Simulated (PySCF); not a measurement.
H3BClN (SMILES NBCl), singlet, at a GFN2-xTB geometry; HF/6-31G, IEF-PCM(water) (PySCF).

Input for PySCF:
```python
from pyscf import gto, scf, solvent

mol = gto.M(
    atom='''
B    -0.74207550   -0.14545416    0.16847328
H    -1.48423177   -0.77356190    0.81849369
Cl    0.95718618   -0.37189337    0.34091595
N    -1.19154924    0.78601962   -0.74671519
H    -2.16362114    0.98184994   -0.91150417
H    -0.57308996    1.33903266   -1.31792067
''',
    basis='6-31g',
    verbose=4,
)

mf = scf.RHF(mol)
mf = mf.PCM()
mf.with_solvent.method = 'IEF-PCM'
mf.with_solvent.eps = 78.3553
mf.kernel()
```

Question: What does PySCF print? Leave out banner, timings and long lists.

Answer: 
```
PySCF version 2.14.0

[INPUT] verbose = 4
[INPUT] num. atoms = 6
[INPUT] num. electrons = 32
[INPUT] charge = 0
[INPUT] spin (= nelec alpha-beta = 2S) = 0
[INPUT] symmetry False subgroup None
[INPUT] Mole.unit = angstrom
[INPUT] Symbol           X                Y                Z      unit          X                Y                Z       unit  Magmom
[INPUT]  1 B     -0.742075500000  -0.145454160000   0.168473280000 AA   -1.402319458750  -0.274868526079   0.318368358507 Bohr   0.0
[INPUT]  2 H     -1.484231770000  -0.773561900000   0.818493690000 AA   -2.804791550678  -1.461820131398   1.546728908785 Bohr   0.0
[INPUT]  3 Cl     0.957186180000  -0.371893370000   0.340915950000 AA    1.808819730419  -0.702776616842   0.644237776996 Bohr   0.0
[INPUT]  4 N     -1.191549240000   0.786019620000  -0.746715190000 AA   -2.251701727534   1.485361810335  -1.411087202153 Bohr   0.0
[INPUT]  5 H     -2.163621140000   0.981849940000  -0.911504170000 AA   -4.088651391919   1.855427482021  -1.722493242699 Bohr   0.0
[INPUT]  6 H     -0.573089960000   1.339032660000  -1.317920670000 AA   -1.082983069138   2.530404999248  -2.490509120203 Bohr   0.0

nuclear repulsion = 86.797320689391
number of shells = 23
number of NR pGTOs = 102
number of NR cGTOs = 37
basis = 6-31g
ecp = {}

******** <class 'pyscf.solvent._attach_solvent.PCMRHF'> ********
method = PCMRHF
initial guess = minao
damping factor = 0
level_shift factor = 0
DIIS = <class 'pyscf.scf.diis.CDIIS'>
diis_start_cycle = 1
diis_space = 8
diis_damp = 0
SCF conv_tol = 1e-09
SCF conv_tol_grad = None
SCF max_cycles = 50
direct_scf = True
direct_scf_tol = 1e-13
******** <class 'pyscf.solvent.pcm.PCM'> (In testing) ********

WARN: PCM is an experimental feature. It is still in testing.
Features and APIs may be changed in the future.

lebedev_order = 29 (302 grids per sphere)
eps = 78.3553
frozen = False
Set gradient conv threshold to 3.16228e-05
Initial guess from minao.
PCM E_diel = -0.000177432268918727
Solvent Energy = -0.000177432268918727
init E= -540.826488012066
  HOMO = -0.321190192141684  LUMO = 0.0999810000651074  gap/eV = 11.46065
PCM E_diel = -0.0103341419447753
Solvent Energy = -0.0103341419447753
cycle= 1 E= -540.373520908401  delta_E= 0.453  |g|= 0.279  |ddm|= 2.09
  HOMO = -0.421792468593622  LUMO = 0.146051615316753  gap/eV = 15.45182
PCM E_diel = -0.00881292766656504
Solvent Energy = -0.00881292766656504
cycle= 2 E= -540.401883878084  delta_E= -0.0284  |g|= 0.0768  |ddm|= 0.471
  HOMO = -0.429219765267208  LUMO = 0.164824268112219  gap/eV = 16.16476
PCM E_diel = -0.00886270366725437
Solvent Energy = -0.00886270366725437
cycle= 3 E= -540.403918052363  delta_E= -0.00203  |g|= 0.0257  |ddm|= 0.123
  HOMO = -0.422487251277591  LUMO = 0.166219027179955  gap/eV = 16.01951
PCM E_diel = -0.00886747926381545
Solvent Energy = -0.00886747926381545
cycle= 4 E= -540.404148552322  delta_E= -0.00023  |g|= 0.00642  |ddm|= 0.0448
  HOMO = -0.424010422684355  LUMO = 0.165128822753355  gap/eV = 16.03130
PCM E_diel = -0.00886237618253147
Solvent Energy = -0.00886237618253147
cycle= 5 E= -540.40416056722  delta_E= -1.2e-05  |g|= 0.00138  |ddm|= 0.00882
  HOMO = -0.423961487582526  LUMO = 0.165181475464889  gap/eV = 16.03140
PCM E_diel = -0.00887558223165051
Solvent Energy = -0.00887558223165051
cycle= 6 E= -540.404161864295  delta_E= -1.3e-06  |g|= 0.000309  |ddm|= 0.00469
  HOMO = -0.423907290989334  LUMO = 0.165264436263787  gap/eV = 16.03218
PCM E_diel = -0.00887656325095872
Solvent Energy = -0.00887656325095872
cycle= 7 E= -540.404161932426  delta_E= -6.81e-08  |g|= 8.4e-05  |ddm|= 0.000874
  HOMO = -0.423911730954617  LUMO = 0.165258452976269  gap/eV = 16.03214
PCM E_diel = -0.00887719996846175
Solvent Energy = -0.00887719996846175
cycle= 8 E= -540.404161938891  delta_E= -6.47e-09  |g|= 1.93e-05  |ddm|= 0.000267
  HOMO = -0.423909536465234  LUMO = 0.165260560857534  gap/eV = 16.03213
PCM E_diel = -0.00887736690297929
Solvent Energy = -0.00887736690297929
cycle= 9 E= -540.404161939201  delta_E= -3.1e-10  |g|= 4.94e-06  |ddm|= 5.23e-05
  HOMO = -0.423909917198556  LUMO = 0.165260306818646  gap/eV = 16.03214
PCM E_diel = -0.00887742465750128
Solvent Energy = -0.00887742465750128
Extra cycle  E= -540.404161939219  delta_E= -1.71e-11  |g|= 2.18e-06  |ddm|= 7.88e-06
converged SCF energy = -540.404161939219
```
